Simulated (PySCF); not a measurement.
A PySCF script (with the pyscf-properties extension) for the NMR shieldings of SMILES [O]([Ge@@H]([O]CC)[CH2]Br)C, C4H11BrGeO2, on a GFN2-xTB geometry:

```python
import basis_set_exchange as bse
import numpy as np
from pyscf import gto, dft
from pyscf.prop import nmr

atoms = """
C    -2.667040    0.128769   -0.224163
C    -1.621180   -0.641527   -1.014153
O    -0.379031   -0.727320   -0.337582
Ge    0.867662    0.488248   -0.110618
C     0.518919    1.766228    1.376104
Br   -0.384668    3.301410    0.627085
O     2.235219   -0.409766    0.487999
C     2.703650   -1.672536    0.050671
H    -3.627004    0.066790   -0.729430
H    -2.764249   -0.290960    0.774390
H    -2.385915    1.177120   -0.142722
H    -1.944482   -1.678353   -1.154263
H    -1.486151   -0.182384   -1.999656
H     1.109356    1.203607   -1.438398
H    -0.129760    1.355096    2.146291
H     1.439000    2.124682    1.828381
H     3.301869   -2.087550    0.862440
H     3.327268   -1.564887   -0.838536
H     1.876731   -2.347415   -0.171303
"""
names = dict.fromkeys(["C", "O", "Ge", "Br", "H"], "pcSseg-1")
basis = {el: gto.basis.parse(bse.get_basis(n, elements=[el], fmt="nwchem")) for el, n in names.items()}
mol = gto.M(atom=atoms, basis=basis, charge=0, verbose=0)
mf = dft.RKS(mol, xc="PBE0")
mf.grids.level = 2
mf.grids.alignment = dft.numint.BLKSIZE   # the property module wants whole blocks of grid points
mf.conv_tol = 1e-9
mf.kernel()

calc = nmr.RKS(mf)   # GIAO
C = mf.mo_coeff
Co = C[:, mf.mo_occ > 0]
resp = mf.gen_response(singlet=True, hermi=2)
def vind(x):   # induced exchange potential for any number of trial vectors
    d = np.einsum("pi,xij,qj->xpq", C, 2 * x.reshape(-1, C.shape[1], Co.shape[1]), Co, optimize=True)
    return np.einsum("xpq,pi,qj->xij", resp(d - d.transpose(0, 2, 1)), C, Co, optimize=True).ravel()
mo1, _ = nmr.rhf.solve_mo1(calc, with_cphf=vind)
sigma = calc.kernel(mo1)
for i, s in enumerate(sigma):   # ppm
    w = np.linalg.eigvalsh((s + s.T) / 2)
    print("%2d %-2s iso %8.1f  s11 %8.1f  s22 %8.1f  s33 %8.1f" % (i, mol.atom_pure_symbol(i), w.mean(), *w))
```

Q: What does it print?

A: 
```
 0 C  iso    164.0  s11    144.8  s22    162.1  s33    185.1
 1 C  iso    120.1  s11     86.5  s22    106.3  s33    167.4
 2 O  iso    269.4  s11    214.8  s22    285.8  s33    307.7
 3 Ge iso   1303.2  s11   1274.1  s22   1305.1  s33   1330.3
 4 C  iso    160.6  s11    143.8  s22    155.2  s33    182.8
 5 Br iso   2536.5  s11   2246.7  s22   2332.6  s33   3030.2
 6 O  iso    309.4  s11    269.4  s22    312.2  s33    346.6
 7 C  iso    131.5  s11    100.9  s22    107.2  s33    186.4
 8 H  iso     30.7  s11     26.4  s22     27.4  s33     38.3
 9 H  iso     30.3  s11     27.4  s22     28.4  s33     35.1
10 H  iso     30.0  s11     24.4  s22     29.4  s33     36.3
11 H  iso     27.4  s11     21.5  s22     27.0  s33     33.8
12 H  iso     27.7  s11     22.9  s22     27.0  s33     33.1
13 H  iso     26.0  s11     19.8  s22     22.0  s33     36.3
14 H  iso     28.9  s11     23.1  s22     27.7  s33     35.9
15 H  iso     28.8  s11     21.0  s22     28.6  s33     36.9
16 H  iso     27.8  s11     23.1  s22     25.0  s33     35.3
17 H  iso     28.0  s11     23.4  s22     25.0  s33     35.5
18 H  iso     27.6  s11     21.9  s22     26.5  s33     34.4
```

These numbers come from an equivalent density-fitted implementation of the same equations, which agrees with the script to about 0.01 ppm for H and up to a few tenths of a ppm for heavy atoms, so last digits may differ.

Relativistic effects, spin–orbit coupling among them, are left out; they matter for Br, Ge and for the light atoms bonded to it.

Size and cost of the density-fitted run: 239 basis functions, 81 s wall time on 1 thread of an Arm Neoverse V2, shared host; peak memory 1.1 GiB.
